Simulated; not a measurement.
Exchange energies: the exact (Fock) value of the Kohn-Sham orbitals and density-functional approximations, as 100 (|E| - |E exact|)/|E exact|, negative where the magnitude is too small. Species: Mg [Ne] 3s2; Eu [Xe] 4f7 6s2; Cs54+ 1s1; Cn [Rn] 5f14 6d10 7s2. Calculated with a radial shooting solver on a logarithmic mesh with Libxc functionals: non-relativistic Kohn-Sham, PBE, spin-polarised, spherical densities, point nucleus. Every spin shell is full or empty, so the densities are truly spherical. Functionals are evaluated on that one density, not self-consistently.

functional	Mg	Eu	Cs54+	Cn
exact (hartree)	-15.9554	-230.294	-17.1812	-595.266
LDA	-8.53	-4.20	-14.22	-3.28
PBEsol	-3.58	-1.89	-6.33	-1.59
WC	-1.60	-0.59	-4.04	-0.56
AM05	-7.33	-3.94	-11.02	-3.14
SOGGA	-3.63	-1.90	-6.56	-1.60
B86b	+0.30	+0.15	-1.14	-0.06
G96	+0.18	+0.55	-0.41	+0.45
TPSS	+0.46	-0.22	0.00	-0.52
r2SCAN	+0.15	-0.04	0.00	-0.27
MS2	+0.36	-0.50	0.00	-0.71
Tao-Mo	+0.19	-0.69	+0.01	-0.84
MVS	-0.10	+0.15	0.00	0.00

Timing: 4 timed runs behind this took 0.06 to 0.4 s of wall time each, on one thread (processor not recorded).
